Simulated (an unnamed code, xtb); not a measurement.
## CHBrFSi+: which of two structures lies lower

We compare I, a singlet given by its coordinates, with II, the triplet with the links of `[CH+]=[Si](F)Br`. Both are isolated ions in the gas phase, relaxed with B3LYP-D3(BJ)/def2-SVP.

I (Å):

```yaml
atoms:
  - { symbol: C, position_ang: [-2.0127, 1.0109, -2.0654] }
  - { symbol: Br, position_ang: [-3.0233, -0.3207, -1.4240] }
  - { symbol: F, position_ang: [-2.6313, 2.0332, -4.5372] }
  - { symbol: Si, position_ang: [-2.8143, 2.5812, -3.0359] }
  - { symbol: H, position_ang: [-1.0048, 1.0373, -1.6090] }
```

Close contacts (Å): C1–Br2 1.79, C1–Si4 2.01, F3–Si4 1.61, C1–H5 1.11.

II (Å):

```xyz
5

C    -1.3141    1.9251   -2.9882
Br   -3.5599   -0.6967   -2.7940
F    -3.3320    1.8968   -0.9914
Si   -2.6909    1.1451   -2.2213
H    -0.4974    2.0561   -3.7029
```

Question: Which of the two would you expect CCSD(T)/def2-TZVP electronic energies to favour?

Answer: Structure II; the calculation gives E(II) − E(I) = −3.6 kcal/mol.

How the difference moves with the method:

| level | geometry | E(II) − E(I) (kcal/mol) | departure from the last row (kcal/mol) | job, with rough time for the two |
| --- | --- | --- | --- | --- |
| B3LYP-D3(BJ)/def2-SVP | B3LYP-D3(BJ)/def2-SVP | +1.0 | +4.5 | optimisation, 4.1 min |
| HF/def2-TZVP | B3LYP-D3(BJ)/def2-SVP | −34.6 | −31.0 | part of the CCSD(T) run |
| MP2/def2-TZVP | B3LYP-D3(BJ)/def2-SVP | −8.6 | −5.1 | part of the CCSD(T) run |
| CCSD(T)/def2-TZVP | B3LYP-D3(BJ)/def2-SVP | −3.6 |  | single point, 13 min |

B3LYP-D3(BJ)/def2-SVP puts the two in the other order. The largest departure from CCSD(T)/def2-TZVP is that of HF/def2-TZVP, 31.0 kcal/mol. Levels run at GFN2-xTB geometries aren't shown.

With harmonic frequencies from B3LYP-D3(BJ)/def2-SVP (ideal gas, rigid rotor, one conformer each, 298.15 K, 1 atm): the zero-point term adds −0.6 kcal/mol; ΔH is −4.2 and ΔG −3.9 kcal/mol.

The T1 diagnostic of structure I is large, so the coupled-cluster value is less sure. Open shells are spin-unrestricted. The correlated steps freeze 16 core orbitals; the filled d shell of Br is correlated, in a basis made for valence electrons. ΔG holds the spin degeneracy. Mirror images aren't counted in ΔG. Programs: unnamed code; the last row on 1 thread of Intel(R) Xeon(R) Processor @ 2.50GHz (Skylake/Cascade Lake) on a shared host.

Cost: 10 timed runs behind this (inputs of 5 atoms), on one thread of Intel Xeon at 2.5 GHz (Skylake/Cascade Lake). The machines were shared, and the unnamed code was a development build.
